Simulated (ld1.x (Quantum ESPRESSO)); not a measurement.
## Building the TM potential for Pa (LDA (PZ), scalar-relativistic).

- Element: protactinium
- Generator: ld1.x (Quantum ESPRESSO) 7.5
- Type: norm-conserving Troullier–Martins (Kleinman–Bylander form)
- Functional: LDA (PZ)
- Relativity: scalar-relativistic
- Frozen core: [Xe] 4f14 5d10 6s2
- Valence charge: 11
- Reference configuration: 5f2 6p6 6d1 7s2 7p0
- Partial waves: 7s (bound): rc 3.60 bohr; 6p (bound): rc 3.30 bohr; 5f (bound): rc 1.45 bohr; 6d (bound): rc 2.55 bohr
- Local potential: the d channel
- Core correction: none

Calculated quality:

```json
{
  "Cutoffs needed": "100 Ry and 110 Ry (the cutoffs (Ry, on a coarse ladder) from which the occupation-weighted sum of valence levels, in a spherical-Bessel basis at the reference potential, stays within 10 and 1 mRy of its value at 400 Ry)",
  "Ghost test": "ghost state, extra bound levels that the all-electron valence spectrum of the same l lacks: s at -4.0 eV; a true bound ghost makes a file unfit for plane-wave use (spherical-Bessel basis up to 400 Ry, 20 bohr box)",
  "Configuration tests": "6 of 9 tests not solved or not reliable; not counted: 5f2 6p6 6d1 7s2 7p0 (spin-polarised) (solver errors, printed error -763 eV); 5f3 6p6 6d0 7s2 7p0 (solver errors, printed error -761 eV); 5f2 6p6 6d0 7s2 7p0 (solver errors, printed error -722 eV); 3 more"
}
```

Generation and tests took about 5.8 s on one core of a shared server CPU.
